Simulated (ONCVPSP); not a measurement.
Reading a pseudo-wave (francium)

Columns: radius, all-electron u(r) and pseudo u(r) of the 6p shell (level -12.21 eV) of francium in the configuration [Xe] 4f14 5d10 6s2 6p6 7s1; PBE, scalar-relativistic, ONCV scheme, ONCVPSP 4.0.1.

```
r (bohr)  all-electron  pseudo
   0.128       -0.1701  0.0058
   0.255        0.2239  0.0236
   0.382        0.1203  0.0540
   0.510       -0.2087  0.0970
   0.638       -0.3798  0.1503
   0.765       -0.3484  0.2113
   0.893       -0.1883  0.2799
   1.020        0.0206  0.3540
   1.148        0.2295  0.4323
   1.275        0.4086  0.5087
   1.402        0.5500  0.5788
   1.530        0.6534  0.6403
   1.658        0.7214  0.6926
   1.785        0.7592  0.7342
   1.912        0.7731  0.7608
   2.040        0.7682  0.7660
   2.168        0.7491  0.7490
   2.295        0.7202  0.7201
   2.422        0.6845  0.6844
   2.550        0.6442  0.6441
   2.678        0.6016  0.6015
   2.805        0.5586  0.5585
   2.932        0.5159  0.5159
   3.060        0.4741  0.4741
   3.188        0.4341  0.4341
   3.315        0.3965  0.3965
```

**Question.** How many radial nodes do the two functions have?

**Answer.** The all-electron 6p function has n − l − 1 = 4 (the table is too coarse to show those close to the nucleus); the pseudo-wave has 0, since the states of the same l below it are removed with the core.

**Question.** At about which radius was the pseudo-wave matched?

**Answer.** 2.15 bohr, where the columns begin to agree (steps of 0.13 bohr).

**Question.** Is the pseudo-wave norm-conserving?

**Answer.** Yes: the ONCV scheme keeps the norm inside the radius equal to the all-electron one, which fixes the energy derivative of the logarithmic derivative at the level.

The ONCVPSP run behind this needed 5.7 s of wall time on one thread (processor not recorded).
